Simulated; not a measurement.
A set of 12 reactions (hydrolysis), with CCSD(T)/CBS values in kJ/mol:

```tsv
reaction	ΔE
`F[Si](Cl)(Cl)I` + H₂O → `O[Si](F)(Cl)Cl` + HI	-32.6
`[OH][GeH2][SiH2]S` + H₂O → `O[SiH2][GeH2][OH]` + H₂S	-14.0
`O[SiH](F)CCl` + H₂O → `OC[SiH](O)F` + HCl	43.7
`[CH3][Al]([NH2])[OH]` + H₂O → `[CH3][Al]([OH])[OH]` + NH₃	-47.0
`[F][Na]` + H₂O → `[OH][Na]` + H–F	73.5
`C[SiH2][SiH](C)Cl` + H₂O → `C[SiH2][SiH](O)Cl` + CH₄	-96.2
`BC(B)(C)F` + H₂O → `BC(B)(C)O` + H–F	-1.4
`BBC(C)=O` + H₂O → `BBO` + `CC=O`	-115.9
`[CH3][Ta]([OH])([F])=[S]` + H₂O → `[CH3][Ta]([OH])([OH])=[S]` + H–F	26.5
`C=N[Si](N)(N)F` + H₂O → `C=N[Si](N)(O)F` + NH₃	-40.6
`FCC(F)Cl` + H₂O → `OC(F)CF` + HCl	-12.3
`C[SiH](S)CS` + H₂O → `C[SiH](O)CS` + H₂S	-33.1
```

Calculated with an electronic-structure code (gas phase, PBE0-D4/def2-TZVP geometries, no zero-point term in ΔE). CCSD(T)/CBS adds triple-zeta CCSD(T) − MP2 to the extrapolated MP2 energy (def2 sets, frozen cores). This one scheme is used for every species. DFT in def2-TZVPP. B3LYP here is the variant with VWN-RPA as its local correlation; programs differ in this. def2 core potentials past Kr. For Ge, I, Na, Ta outer-core shells are correlated without core-valence functions, which leaves a few kJ/mol of doubt a bond. Scalar relativity is left out up to krypton. Each species was taken in one conformer, which may not be the lowest.

(1) Give the mean, mean absolute and largest difference (level minus CCSD(T)/CBS, kJ/mol) for: B3LYP-D4, ωB97X-V, ωB97M-V, B2PLYP, r2SCAN, PBE0, HF/def2-TZVPP, SCS-MP2/def2-TZVPP, CCSD/def2-TZVPP, CCSD(T)/def2-TZVPP, HF/def2-QZVPP, HF/CBS(def2), MP2/CBS(def2), CCSD/CBS(def2). (Best estimate.)

The largest T1 diagnostic in the set is 0.020, for `[CH3][Ta]([OH])([F])=[S]` (customary mark 0.02).

CCSD(T)/CBS is a level of theory with its own doubt, and the functionals carry their triple-zeta basis error, so these figures describe this set and don't rank the functionals.

## Answers

(1) Computed: 
```csv
level,mean,mean absolute,largest
B3LYP-D4,-1.8,5.4,7.7
ωB97X-V,-2.7,6.1,-9.1
ωB97M-V,-2.4,5.1,-8.3
B2PLYP,-4.5,7.2,-11.9
r2SCAN,-1.1,6.2,9.0
PBE0,0.5,3.3,-6.8
HF/def2-TZVPP,-10.8,16.1,-29.5
SCS-MP2/def2-TZVPP,-4.9,4.9,-12.7
CCSD/def2-TZVPP,-5.6,6.1,-16.6
CCSD(T)/def2-TZVPP,-4.2,4.2,-12.8
HF/def2-QZVPP,-10.7,16.2,-29.4
HF/CBS(def2),-10.7,16.2,-29.4
MP2/CBS(def2),1.8,4.0,11.1
CCSD/CBS(def2),-1.4,2.0,-4.1
```

Wall times of runs on species here (2 to 14 atoms): PBE0-D4/def2-TZVPP single point (32 runs), 0.15 to 6.5 s each on 2 to 4 threads, plus one NVIDIA H100 GPU for one of the runs; B97M-V/def2-TZVPP single point (25 runs), 0.45 to 17 s each on 2 to 4 threads; MP2/def2-QZVPP single point (22 runs), 3.1 to 36 s each on 2 to 4 threads, plus one NVIDIA H100 GPU for 2 of the runs; PBE0-D4/def2-TZVP vibrational analysis (25 runs), 0.8 s to 16 min each on 2 to 4 threads. They ran on various AMD EPYC, Arm Neoverse and Intel Xeon processors (where recorded). Some hosts and some GPUs were shared, and the program was a development build.
